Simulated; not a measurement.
Cd, configuration [Kr] 4d10 5s2. All-electron calculation, Dirac Kohn-Sham, OLYP, spin-unpolarised, spherical densities, finite nucleus; Fermi nuclear charge, rms radius 4.6087 fm. Program: a radial shooting solver on a logarithmic mesh with Libxc functionals.

Normalised radial functions P(r) = r R(r) (large component), r in bohr:

```
   r/bohr * 5s1/2 (the largest magnitude, 0.622, reaches the edge; | marks zero)
 0.003894                             | *
 0.005998                             | *
 0.009313                             |  *
  0.01434                             |  *
  0.02227                             |  *
  0.03431                             |*
  0.05327                          *  |
  0.08205                        *    |
   0.1274                          *  |
   0.1962                             |    *
   0.3047                             |      *
   0.4694                         *   |
   0.7288                 *           |
    1.123                             |  *
    1.743                             |                       *
    2.685                             |                          *
    4.169                             |               *
    6.421                             |    *
     9.97                             |*
```

5s1/2: eigenvalue -5.312 eV, 4 radial nodes at r = 0.0381, 0.152, 0.413, 1.06 bohr, <r> = 2.93 bohr, 90 % of the charge inside 4.51 bohr.

The calculation behind this took 0.12 s of wall time on one thread (processor not recorded).
